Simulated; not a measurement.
Valence configurations of the radon ion Rn+. Calculated with a radial shooting solver on a logarithmic mesh with Libxc functionals: Dirac Kohn-Sham, PBE, spin-unpolarised, spherical densities, finite nucleus; open shells are shared between the two j in proportion to 2j + 1; Fermi nuclear charge, rms radius 5.6915 fm. Energies are relative to [Hg] 6p5; eigenvalues in eV.

valence,E (eV),e(4f5/2),e(4f7/2),e(5d3/2),e(5d5/2),e(6p1/2)
[Hg] 6p5,0.000,-229.05,-222.01,-57.976,-53.550,-18.837
[Xe] 4f14 5d9 6s2 6p6,40.921,-236.04,-229.00,-62.950,-58.369,-20.389
[Xe] 4f14 5d10 6s1 6p6,14.503,-230.76,-223.72,-59.517,-55.069,-19.617
[Xe] 4f13.5 5d10 6s2 6p5.5,107.02,-240.27,-233.14,-61.654,-57.043,-19.703
[Xe] 4f13 5d10 6s2 6p6,219.31,-251.63,-244.41,-65.373,-60.578,-20.565

NIST lists [Hg] 6p5 as the ground configuration; this level of theory agrees among the configurations tried. The energies are those of spherical spin-averaged densities, not of single terms.

Timing: 5 timed runs behind this took 0.19 to 0.2 s of wall time each (median 0.2 s), on one thread (processor not recorded).
